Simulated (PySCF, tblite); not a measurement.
Isomers of C6H6F3O (doublet state). Computed with GFN2-xTB (tblite): harmonic, unscaled wavenumbers at the GFN2-xTB geometry, gas phase. This tight-binding method is rough: wavenumbers can miss measured ones by several per cent, in bad cases by 10 to 20. One conformer each. Open shells enter through the occupations alone, without spin polarisation, and single modes of such species can be off by tens of per cent.

Electronic energies: B3LYP/pcH-1 single points on the GFN2-xTB geometries (PySCF, gas phase).

| SMILES | electronic energy, lowest = 0 (kJ/mol) |
| --- | --- |
| [H]/[C]=C(\C)OCC(F)=C(F)F | 294.5 |
| FC(F)(F)C[C@@H]1[CH]C=CO1 | 0.0 |
| C=C/[C]=C\COC(F)(F)F | 120.9 |
| [CH2]/C(=C/OC)C(F)=C(F)F | 182.7 |
| FC(F)(F)C1=CCC[CH]O1 | 59.0 |
| C/C(OC(F)(F)F)=C1\[CH]C1 | 171.3 |
| FC(F)(F)C[C@H]1CC=[C]O1 | 148.9 |

Problem. How do GFN2-xTB zero-point energies change the relative energies?

Solution. 
```
                   SMILES  ZPE (kJ/mol)  of it from modes above 1550 cm⁻¹  electronic (kJ/mol)  with ZPE, lowest = 0 (kJ/mol)  lowest mode (cm⁻¹)  rings
FC(F)(F)C[C@@H]1[CH]C=CO1         285.2                             109.9                  0.0                            0.0                  35      1
     FC(F)(F)C1=CCC[CH]O1         284.9                             118.0                 59.0                           58.7                  17      1
     C=C/[C]=C\COC(F)(F)F         275.3                             120.3                120.9                          111.1                  32      0
  FC(F)(F)C[C@H]1CC=[C]O1         286.1                             118.0                148.9                          149.9                  30      1
 C/C(OC(F)(F)F)=C1\[CH]C1         276.5                             120.0                171.3                          162.6                  39      1
 [CH2]/C(=C/OC)C(F)=C(F)F         276.9                             120.0                182.7                          174.4                  47      0
[H]/[C]=C(\C)OCC(F)=C(F)F         274.9                             129.2                294.5                          284.3                  12      0
```

The zero-point energies span 11.2 kJ/mol, from `[H]/[C]=C(\C)OCC(F)=C(F)F` to `FC(F)(F)C[C@H]1CC=[C]O1`. The order is unchanged.

Problem. And how do the electronic energies of GFN2-xTB itself compare?

Solution. `FC(F)(F)C[C@@H]1[CH]C=CO1` 0.0; `FC(F)(F)C1=CCC[CH]O1` 45.1; `C=C/[C]=C\COC(F)(F)F` 150.2; `FC(F)(F)C[C@H]1CC=[C]O1` 148.5; `C/C(OC(F)(F)F)=C1\[CH]C1` 139.9; `[CH2]/C(=C/OC)C(F)=C(F)F` 167.9; `[H]/[C]=C(\C)OCC(F)=C(F)F` 300.4 kJ/mol, lowest = 0. Against the energies above, taken from the same isomer `FC(F)(F)C[C@@H]1[CH]C=CO1`, the largest difference is 31.4 kJ/mol.

Problem. What do entropy and thermal enthalpy add at 298.15 K and 1 bar (rigid rotor, harmonic oscillator, one conformer each)?

Solution. 
```
                   SMILES  point group  symmetry number  S (J/(mol K))  H − H(0) (kJ/mol)  ZPE + H − H(0) − TS (kJ/mol)
FC(F)(F)C[C@@H]1[CH]C=CO1           C1                1          406.5              26.50                         190.5
     C=C/[C]=C\COC(F)(F)F           C1                1          444.4              30.59                         173.4
  FC(F)(F)C[C@H]1CC=[C]O1           C1                1          416.4              27.02                         189.0
 C/C(OC(F)(F)F)=C1\[CH]C1           Cs                1          433.3              30.63                         177.9
 [CH2]/C(=C/OC)C(F)=C(F)F           C1                1          444.0              31.80                         176.3
```

S holds R ln(2S + 1) for the spin.

Not tabulated: `FC(F)(F)C1=CCC[CH]O1` (lowest mode only 17 cm⁻¹); `[H]/[C]=C(\C)OCC(F)=C(F)F` (lowest mode only 12 cm⁻¹).

Wall times with 16 atoms in the input: PySCF (7 runs), 51 s to 3.8 min each. They ran on one thread of various AMD EPYC, Arm Neoverse and Intel Xeon processors. Each time covers all that its run computed. The hosts were shared, so the times are rough.
